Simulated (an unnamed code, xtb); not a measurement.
Ranking isomers of C5H4OS2

10 gas-phase structures of C5H4OS2, from a drawn sample of its isomers (lower ones may exist). Each was relaxed with GFN2-xTB; where two conformers were screened, the lower at r2SCAN-D4/def2-SVP//GFN2-xTB is listed:

A. `C=CC1=CSC(=O)S1`, a singlet
B. `S=C1C=COC=C1S`, a singlet
C. `c1cc2c(o1)SCS2`, a singlet
D. `C=CC1=CSC(=S)O1`, a singlet
E. `O=C1C=CSC=C1S`, a singlet
F. `O=C1C=C(S)C=CS1`, a singlet
G. `O=C1C=CSC(S)=C1`, a singlet
H. `O=Cc1csc(S)c1`, a singlet
I. `OC1=CC(=S)C=CS1`, a singlet
J. `OC1=CSC=CC1=S`, a singlet

Question: Make a reasoned guess at their ranking by r2SCAN-D4/def2-SVP//GFN2-xTB single-point energy.

Answer: Calculated order at r2SCAN-D4/def2-SVP//GFN2-xTB: J (0.000), F (0.066), E (0.119), A (0.270), H (0.363), G (0.419), B (0.453), I (0.560), D (0.840), C (1.084) eV. Less than 1 kcal/mol parts G and B, so the order within that pair means little.

Energies above the lowest of each column, in eV; the last columns are at r2SCAN-D4/def2-SVP geometries and were run for some of them only (a dash: not run or not comparable):

```json
{"structure": "J", "GFN2-xTB": "0.176", "HF/STO-3G": "2.122", "r2SCAN-D4/def2-SVP//GFN2-xTB": "0.000", "r2SCAN-D4/def2-SVP": "0.000", "CCSD(T)/def2-SVP + ΔMP2/def2-TZVPP": "0.000"}
{"structure": "F", "GFN2-xTB": "0.149", "HF/STO-3G": "1.548", "r2SCAN-D4/def2-SVP//GFN2-xTB": "0.066", "r2SCAN-D4/def2-SVP": "0.080", "CCSD(T)/def2-SVP + ΔMP2/def2-TZVPP": "0.042"}
{"structure": "E", "GFN2-xTB": "0.303", "HF/STO-3G": "1.630", "r2SCAN-D4/def2-SVP//GFN2-xTB": "0.119", "r2SCAN-D4/def2-SVP": "0.129", "CCSD(T)/def2-SVP + ΔMP2/def2-TZVPP": "0.065"}
{"structure": "A", "GFN2-xTB": "0.352", "HF/STO-3G": "1.130", "r2SCAN-D4/def2-SVP//GFN2-xTB": "0.270", "r2SCAN-D4/def2-SVP": "0.265", "CCSD(T)/def2-SVP + ΔMP2/def2-TZVPP": "0.056"}
{"structure": "H", "GFN2-xTB": "0.537", "HF/STO-3G": "1.301", "r2SCAN-D4/def2-SVP//GFN2-xTB": "0.363", "r2SCAN-D4/def2-SVP": "0.342", "CCSD(T)/def2-SVP + ΔMP2/def2-TZVPP": "0.033"}
{"structure": "G", "GFN2-xTB": "0.606", "HF/STO-3G": "1.581", "r2SCAN-D4/def2-SVP//GFN2-xTB": "0.419", "r2SCAN-D4/def2-SVP": "0.441", "CCSD(T)/def2-SVP + ΔMP2/def2-TZVPP": "–"}
{"structure": "B", "GFN2-xTB": "0.043", "HF/STO-3G": "2.195", "r2SCAN-D4/def2-SVP//GFN2-xTB": "0.453", "r2SCAN-D4/def2-SVP": "–", "CCSD(T)/def2-SVP + ΔMP2/def2-TZVPP": "–"}
{"structure": "I", "GFN2-xTB": "0.376", "HF/STO-3G": "2.309", "r2SCAN-D4/def2-SVP//GFN2-xTB": "0.560", "r2SCAN-D4/def2-SVP": "–", "CCSD(T)/def2-SVP + ΔMP2/def2-TZVPP": "–"}
{"structure": "D", "GFN2-xTB": "0.438", "HF/STO-3G": "1.755", "r2SCAN-D4/def2-SVP//GFN2-xTB": "0.840", "r2SCAN-D4/def2-SVP": "–", "CCSD(T)/def2-SVP + ΔMP2/def2-TZVPP": "–"}
{"structure": "C", "GFN2-xTB": "0.000", "HF/STO-3G": "0.000", "r2SCAN-D4/def2-SVP//GFN2-xTB": "1.084", "r2SCAN-D4/def2-SVP": "–", "CCSD(T)/def2-SVP + ΔMP2/def2-TZVPP": "–"}
```

CCSD(T)/def2-SVP + ΔMP2/def2-TZVPP puts J lowest of those it was run on, with F and H within 1 kcal/mol; GFN2-xTB picks C, HF/STO-3G picks C. CCSD(T)/def2-SVP + ΔMP2/def2-TZVPP orders those it was run on as J (0.000), H (0.033), F (0.042), A (0.056), E (0.065) eV. Less than 1 kcal/mol parts J and H; H and F; F and A; A and E, so the order within those pairs means little. Some further structures that were screened fall inside this span and aren't listed. Flexible structures stand in one conformer each, not always the lowest. Frequencies (GFN2-xTB) were run for A, E, F, H, J alone. The ΔMP2 step shifts differences by up to 0.187 eV, which makes them less sure. ΔMP2 is the change of the MP2 energy from the smaller to the larger basis.

Over these structures GFN2-xTB departs from r2SCAN-D4/def2-SVP//GFN2-xTB by 0.320 eV on average once a common shift is removed. The r2SCAN-D4/def2-SVP//GFN2-xTB energy: about 1.8 s on a shared host (unnamed code, xtb 6.7.1).

Hardware for the timed runs behind this: 4 threads of Arm Neoverse V2. The machines were shared with other jobs. The unnamed code was a development build.
